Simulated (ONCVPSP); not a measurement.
**No (Z = 102): one change to an ONCV potential, before and after**

```
Element                 : nobelium
Generator               : ONCVPSP 4.0.1
Type                    : optimised norm-conserving Vanderbilt (ONCV)
Functional              : PBE
Relativity              : scalar-relativistic
Frozen core             : [Xe] 4f14 5d10
Valence charge          : 24
Reference configuration : 5f14 6s2 6p6 (charge +2)
Partial waves           : 6s: rc 1.20 bohr, ncon 4, nbas 7, qcut 4.5 1/bohr, 2 projectors, debl 2.1 Ha; 6p: rc 1.85 bohr, ncon 4, nbas 8, qcut 8.9 1/bohr, 2 projectors, debl 0.3 Ha; d scattering state at 0.3 Ha: rc 1.45 bohr, ncon 4, nbas 8, qcut 6.2 1/bohr, 2 projectors, debl 1.5 Ha; 5f: rc 0.85 bohr, ncon 4, nbas 7, qcut 14.8 1/bohr, 2 projectors, debl 0.4 Ha
Local potential         : polynomial inside 0.55 bohr (lpopt 5, dvloc0 2 Ha)
Core correction         : polynomial model core, fcfact 0.35
```

In the s channel the program set the typed energies aside and used -2.913, 0.250 Ha. In the p channel the program set the typed energies aside and used -1.498, 0.250 Ha. In the d channel the program set the typed energies aside and used 0.050, 1.550 Ha. In the f channel the program set the typed energies aside and used -0.769, 0.250 Ha.

All-electron outer shells of the reference configuration (PBE, scalar-relativistic, ld1.x):

```tsv
shell	level (eV)	outermost node (bohr)	outermost maximum (bohr)
6p	-40.75	0.73	1.35
5f	-20.93	0.36	0.79
```

Change: functional LDA (Perdew-Wang 92). In the s channel the program set the typed energies aside and used -2.928, 0.250 Ha. In the p channel the program set the typed energies aside and used -1.511, 0.250 Ha. In the d channel the program set the typed energies aside and used 0.050, 1.550 Ha. In the f channel the program set the typed energies aside and used -0.779, 0.250 Ha.

Cutoffs: the cutoffs (Ha) at which the residual kinetic energy of the hardest occupied pseudo-wave falls to 1 and 0.1 mHa per electron; they do not see the model core or the augmentation charge, which bear on the density cutoff. Errors are all-electron minus pseudo energies relative to the spin-unpolarised reference configuration.

Problem. What does the change do?

Solution. The potential gets neither clearly harder nor softer (105 Ha and 242 Ha → 106 Ha and 243 Ha); both files keep a bound ghost (d, p, s); the errors of the 4 common tests hardly move.

| quantity | base | changed |
| --- | --- | --- |
| cutoff, loose | 105 Ha | 106 Ha |
| cutoff, tight | 242 Ha | 243 Ha |
| loose cutoff by channel | s 79 Ha, p 22 Ha, f 105 Ha | s 79 Ha, p 22 Ha, f 106 Ha |
| bound ghosts | s, p, d | s, p, d |
| GHOST(+) flags under 300 eV | p at 85.5 eV | p at 75.7 eV |
| error for 5f14 6s2 6p6 7s2, meV [ΔE -19.82 → -20.37 eV] | +14 | +15 |
| error for 5f14 6s2 6p6 7s1, meV [ΔE -12.94 → -13.20 eV] | +9.3 | +9.5 |
| error for 5f13 6s2 6p6, meV [ΔE 28.71 → 28.99 eV] | +25 | +25 |
| error for 5f14 6s2 6p5 7s2, meV [ΔE 11.04 → 10.81 eV] | -73 | -69 |
| s: phases at 1.22 bohr within 0.05 rad from the reference energy up to (Ha; the scan ends near 5) | to the end of the scan | to the end of the scan |
| p: phases at 1.88 bohr within 0.05 rad from the reference energy up to (Ha; the scan ends near 5) | 2.5 | 2.3 |
| d: phases at 1.47 bohr within 0.05 rad from the reference energy up to (Ha; the scan ends near 5) | to the end of the scan | to the end of the scan |
| f: phases at 0.86 bohr within 0.05 rad from the reference energy up to (Ha; the scan ends near 5) | to the end of the scan | to the end of the scan |
| rms error of d²Exc/dni dnj with the model core, mHa | 0.68 | 0.82 |

 A true bound ghost makes a file unfit for plane-wave use even where its test errors are small: the radial tests pick states by their node count and pass the ghost by.

Cost: two timed runs behind this needed 6.2 s of wall time each, on one thread (processor not recorded).
